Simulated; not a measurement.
Correlation energies from several functionals, in hartree. Species: Li2+ 1s1; Ra76+ [Ne] 3s2. Calculated with a radial shooting solver on a logarithmic mesh with Libxc functionals: non-relativistic Kohn-Sham, PBE, spin-polarised, spherical densities, point nucleus. Every spin shell is full or empty, so the densities are truly spherical. Functionals are evaluated on that one density, not self-consistently.

functional,Li2+,Ra76+
PW92,-0.034134,-1.7026
PZ,-0.034259,-1.7105
LYP,0,-0.62094
PW91,-0.0076883,-0.66444
OP (B88),0,-0.61654
SCAN,0,-0.53905
r2SCAN,0,-0.54471
B95,0,-0.93470
Tao-Mo,0,-0.47625

Cost: of two timed runs behind this, the shorter took 0.11 s of wall time and the longer 0.16 s, on one thread (processor not recorded).
